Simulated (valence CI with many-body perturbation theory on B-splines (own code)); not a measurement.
## Level structure of Ds CVI

Level of theory: relativistic CI+MBPT: three valence electrons over a frozen Dirac-Fock core [He], radial functions for each j: 9 s, 9 p, 8 d, 6 f, 3 g, 1 h, with the one-electron correlation potential Σ1, the two-electron term Σ2, the three-electron term Σ3, Breit, model QED; selected CI, second order for the rest, scaled by the run's own slope (own B-spline code, finite nucleus).

No measured spectrum was set against this ion. As an estimate, large intervals hold to a few tenths of a per cent, small ones and those within an open d or f shell to about a per cent.

Levels 1 to 43 of 43, with energies above the lowest level, (2s^2 2p1/2) J=1/2. "Leading %" is the weight of the configuration and term that name the level; weights of strongly mixed levels are sums over their largest components and can fall short, so below about 35 % the name and the second component can differ from the true leading terms, or belong to a minority configuration. In the jj column 3d3/2^4 stands for four electrons in 3d with j = 3/2. Lifetimes count E1, E2, E3, M1 and M2 decay at the calculated energies, and are blank where another channel may lead or the interval is too uncertain; long ones can be off by a factor of two.

| No. | Configuration | Term | J | E (eV) | Leading % | Lifetime | Second component | g | Leading jj |
| --- | --- | --- | --- | --- | --- | --- | --- | --- | --- |
| 1 | 2s2 2p | 2P° | 1/2 | 0 | 100 |  |  | 0.530 | 2s^2 2p1/2 (100 %) |
| 2 | 2s 2p2 | 4P | 1/2 | 512 | 46 | 19.2 ps | 33 % 2s 2p2 2S | 1.888 | 2s 2p1/2^2 (100 %) |
| 3 | 2s2 2p | 2P° | 3/2 | 10341 | 99 | 89.1 fs |  | 1.249 | 2s^2 2p3/2 (99 %) |
| 4 | 2s 2p2 | 4P | 3/2 | 10672 | 89 | 78.1 fs | 7 % 2s 2p2 2D | 1.562 | 2s 2p1/2 2p3/2 (100 %) |
| 5 | 2s 2p2 | 2D | 5/2 | 10708 | 66 | 4.20 ps | 34 % 2s 2p2 4P | 1.233 | 2s 2p1/2 2p3/2 (100 %) |
| 6 | 2s 2p2 | 2D | 3/2 | 10856 | 60 | 1.02 fs | 40 % 2s 2p2 2P | 0.924 | 2s 2p1/2 2p3/2 (100 %) |
| 7 | 2s 2p2 | 2P | 1/2 | 10861 | 67 | 981 as | 33 % 2s 2p2 4P | 1.274 | 2s 2p1/2 2p3/2 (100 %) |
| 8 | 2p3 | 2P° | 3/2 | 11370 | 50 | 1.36 fs | 27 % 2p3 2D° | 1.253 | 2p1/2^2 2p3/2 (99 %) |
| 9 | 2s 2p2 | 4P | 5/2 | 21045 | 66 | 4.06 fs | 34 % 2s 2p2 2D | 1.371 | 2s 2p3/2^2 (100 %) |
| 10 | 2s 2p2 | 2S | 1/2 | 21245 | 67 | 1.28 fs | 22 % 2s 2p2 4P | 1.862 | 2s 2p3/2^2 (100 %) |
| 11 | 2s 2p2 | 2P | 3/2 | 21248 | 56 | 658 as | 33 % 2s 2p2 2D | 1.125 | 2s 2p3/2^2 (100 %) |
| 12 | 2p3 | 4S° | 3/2 | 21610 | 56 | 667 as | 44 % 2p3 2D° | 1.393 | 2p1/2 2p3/2^2 (100 %) |
| 13 | 2p3 | 2D° | 5/2 | 21622 | 100 | 680 as |  | 1.106 | 2p1/2 2p3/2^2 (100 %) |
| 14 | 2p3 | 2P° | 1/2 | 21737 | 100 | 652 as |  | 0.530 | 2p1/2 2p3/2^2 (100 %) |
| 15 | 2s2 3s | 2S | 1/2 | 29389 | 98 | 410 as |  | 1.946 | 2s^2 3s (98 %) |
| 16 | 2s2 3p | 2P° | 1/2 | 29541 | 96 | 7.94 fs |  | 0.620 | 2s^2 3p1/2 (96 %) |
| 17 | 2s 2p 3s | 4P° | 1/2 | 29701 | 87 | 446 as | 12 % 2s 2p 3s 2P° | 2.338 | 2s 2p1/2 3s (99 %) |
| 18 | 2s 2p 3s | 4P° | 3/2 | 29731 | 56 | 411 as | 44 % 2s 2p 3s 2P° | 1.452 | 2s 2p1/2 3s (100 %) |
| 19 | 2s 2p 3s | 2P° | 1/2 | 29809 | 96 | 476 as |  | 0.555 | 2s 2p1/2 3s (98 %) |
| 20 | 2s 2p 3p | 4D | 1/2 | 29821 | 72 | 736 as | 22 % 2s 2p 3p 2P | 0.189 | 2s 2p1/2 3p1/2 (100 %) |
| 21 | 2s 2p 3p | 4D | 3/2 | 29849 | 38 | 280 as | 36 % 2s 2p 3p 2D | 1.006 | 2s 2p1/2 3p1/2 (100 %) |
| 22 | 2s 2p 3p | 4P | 1/2 | 29968 | 44 | 445 as | 32 % 2s 2p 3p 2S | 1.825 | 2s 2p1/2 3p1/2 (99 %) |
| 23 | 2p2 3s | 4P | 1/2 | 30296 | 44 | 490 as | 32 % 2p2 3s 2S | 1.949 | 2p1/2^2 3s (98 %) |
| 24 | 2p2 3p | 2P° | 1/2 | 30400 | 48 | 186 as | 37 % 2p2 3p 4D° | 0.610 | 2p1/2^2 3p1/2 (98 %) |
| 25 | 2p3 | 2P° | 3/2 | 32065 | 50 | 444 as | 28 % 2p3 2D° | 1.246 | 2p3/2^3 (100 %) |
| 26 | 2s2 3p | 2P° | 3/2 | 32599 | 98 | 5.01 fs |  | 1.296 | 2s^2 3p3/2 (98 %) |
| 27 | 2s2 3d | 2D | 3/2 | 32686 | 98 | 94.6 as |  | 0.763 | 2s^2 3d3/2 (98 %) |
| 28 | 2s 2p 3p | 4P | 3/2 | 32908 | 33 | 1.83 fs | 26 % 2s 2p 3p 4D | 1.384 | 2s 2p1/2 3p3/2 (100 %) |
| 29 | 2s 2p 3p | 2D | 5/2 | 32941 | 43 | 6.01 fs | 40 % 2s 2p 3p 4D | 1.260 | 2s 2p1/2 3p3/2 (100 %) |
| 30 | 2s 2p 3p | 2D | 3/2 | 32954 | 43 | 870 as | 26 % 2s 2p 3p 2P | 1.182 | 2s 2p1/2 3p3/2 (100 %) |
| 31 | 2s 2p 3p | 2P | 1/2 | 32959 | 45 | 500 as | 22 % 2s 2p 3p 2S | 1.357 | 2s 2p1/2 3p3/2 (100 %) |
| 32 | 2s 2p 3d | 4F° | 3/2 | 32982 | 65 | 320 as | 15 % 2s 2p 3d 2D° | 0.587 | 2s 2p1/2 3d3/2 (100 %) |
| 33 | 2s 2p 3d | 2F° | 5/2 | 33015 | 40 | 622 as | 35 % 2s 2p 3d 4F° | 0.941 | 2s 2p1/2 3d3/2 (100 %) |
| 34 | 2s 2p 3d | 2P° | 3/2 | 33035 | 30 | 84.6 as | 27 % 2s 2p 3d 2D° | 1.058 | 2s 2p1/2 3d3/2 (100 %) |
| 35 | 2s 2p 3d | 4D° | 1/2 | 33042 | 51 | 77.2 as | 44 % 2s 2p 3d 2P° | 0.466 | 2s 2p1/2 3d3/2 (100 %) |
| 36 | 2s2 3d | 2D | 5/2 | 33330 | 98 | 122 as |  | 1.166 | 2s^2 3d5/2 (98 %) |
| 37 | 2p2 3p | 2P° | 3/2 | 33478 | 37 | 781 as | 18 % 2p2 3p 4D° | 1.294 | 2p1/2^2 3p3/2 (97 %) |
| 38 | 2p2 3d | 2D | 3/2 | 33546 | 44 | 572 as | 31 % 2p2 3d 4F | 0.762 | 2p1/2^2 3d3/2 (98 %) |
| 39 | 2s 2p 3d | 4P° | 5/2 | 33628 | 33 | 122 as | 31 % 2s 2p 3d 4D° | 1.280 | 2s 2p1/2 3d5/2 (100 %) |
| 40 | 2s 2p 3d | 2F° | 7/2 | 33661 | 44 | 123 as | 34 % 2s 2p 3d 4F° | 1.177 | 2s 2p1/2 3d5/2 (100 %) |
| 41 | 2s 2p 3d | 2F° | 5/2 | 33678 | 43 | 121 as | 28 % 2s 2p 3d 2D° | 1.053 | 2s 2p1/2 3d5/2 (100 %) |
| 42 | 2s 2p 3d | 2P° | 3/2 | 33686 | 39 | 121 as | 29 % 2s 2p 3d 2D° | 1.148 | 2s 2p1/2 3d5/2 (99 %) |
| 43 | 2p2 3d | 2D | 5/2 | 34195 | 38 | 122 as | 17 % 2p2 3d 4D | 1.166 | 2p1/2^2 3d5/2 (98 %) |

The ionisation energy to 2s2 1S_0 of the next ion comes out as 50641 eV (NIST: 50700 ± 600 eV (theoretical)). All 43 levels together are meant to be complete up to 34278 eV.

Timing: the run behind this took 10 s of wall time on one thread of Arm Neoverse V1. The host was shared with other jobs.
